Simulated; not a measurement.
Reaction (ligand exchange at the Sn–C bond): `N#[C][Sn]([F])([F])[Cl]` + NH₃ → `[NH2][Sn]([F])([F])[Cl]` + `C#N`

Isolated molecules relaxed with PBE0-D4/def2-TZVP; ΔE leaves out vibrations. CCSD(T)/CBS adds triple-zeta CCSD(T) − MP2 to the extrapolated MP2 energy (def2 sets, frozen cores). This one scheme is used for every species. DFT in def2-TZVPP. HSE06 is defined as in plane-wave codes. def2 core potentials past Kr. For Sn outer-core shells are correlated without core-valence functions, which leaves a few kJ/mol of doubt a bond. Each species was taken in one conformer, which may not be the lowest.

Problem. Is it downhill or uphill in electronic energy at CCSD(T)/CBS, and by how much? (An estimate is asked.)

Solution. The calculation gave: Downhill: ΔE = -12.2 kJ/mol.

Problem. What do these levels give: HSE06-D4, B2PLYP, CAM-B3LYP, HF/def2-SVP, MP2/def2-SVP, CCSD(T)/def2-TZVPP? (Estimate.)

Solution. The program gave: HSE06-D4 -11.7, B2PLYP -12.6, CAM-B3LYP -15.0, HF/def2-SVP -10.9, MP2/def2-SVP -10.1, CCSD(T)/def2-TZVPP -8.5 kJ/mol.

Largest T1 diagnostic among the species: 0.014.

Leaving LDA and LC-ωPBE aside and taking each functional with its dispersion term where it has one, the values, not all of them listed here, spread over 6.3 kJ/mol, from CAM-B3LYP-D4 to B97M-V. LDA lies −5.9 kJ/mol from PBE without D4. At CCSD(T), def2-SVP lies +3.3 kJ/mol from the extrapolated value and def2-TZVPP +3.8 kJ/mol.

Wall times of runs on species here (3 to 7 atoms): PBE0-D4/def2-TZVPP single point (4 runs), 0.3 to 2.3 s each; B3LYP-D4/def2-TZVPP single point (4 runs), 0.35 to 3.1 s each; B97M-V/def2-TZVPP single point (4 runs), 0.85 to 5.5 s each; CCSD(T)/def2-TZVPP single point (4 runs), 0.6 s to 2.1 min each. They ran on 2 to 4 threads of various AMD EPYC, Arm Neoverse and Intel Xeon processors (where recorded). Some hosts were shared with other jobs. The program was a development build.
